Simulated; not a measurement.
`C[SiH2][SnH2][CH3]` + `C=NB(F)F` → `C=[N][SnH2][CH3]` + `C[SiH2]B(F)F`  (redistribution)

Computed with an electronic-structure code on PBE0-D4/def2-TZVP structures; ΔE is electronic, products minus reactants. CCSD(T)/CBS is the MP2 limit (def2-TZVPP, def2-QZVPP) plus CCSD(T) − MP2 in def2-TZVPP, frozen cores. DFT in def2-TZVPP. def2 core potentials past Kr. For Sn outer-core shells are correlated without core-valence functions, which leaves a few kJ/mol of doubt a bond. Each species was taken in one conformer, which may not be the lowest.

| species | PBE-D4 energy (Eh) |
| --- | --- |
| `C[SiH2][SnH2][CH3]` | -585.78463 |
| `C=NB(F)F` | -318.51634 |
| `C=[N][SnH2][CH3]` | -349.30639 |
| `C[SiH2]B(F)F` | -554.94950 |

Problem. Work out ΔE.

Solution. ΔE = (-349.30639) + (-554.94950) − (-585.78463) − (-318.51634) = 0.04508 Eh = +1.23 eV. CCSD(T)/CBS gives +1.16 eV.

Largest T1 diagnostic among the species: 0.013.

In def2-TZVPP, CCSD(T) changes the Hartree–Fock value by −0.09 eV (the triples alone add −0.03 eV) and MP2 changes it by −0.06 eV. From PBE to PBE0 (25 % exact exchange), in def2-TZVPP and without D4, ΔE moves by +0.06 eV.

Wall-clock times of runs on species here: CCSD(T)/def2-TZVPP single point (4 runs), 4.1 s to 2.7 min each. They ran on 2 to 4 threads of AMD EPYC 7R13 or Arm Neoverse V2, plus one NVIDIA H100 GPU for one of the runs. Shared hosts and GPUs; development build.
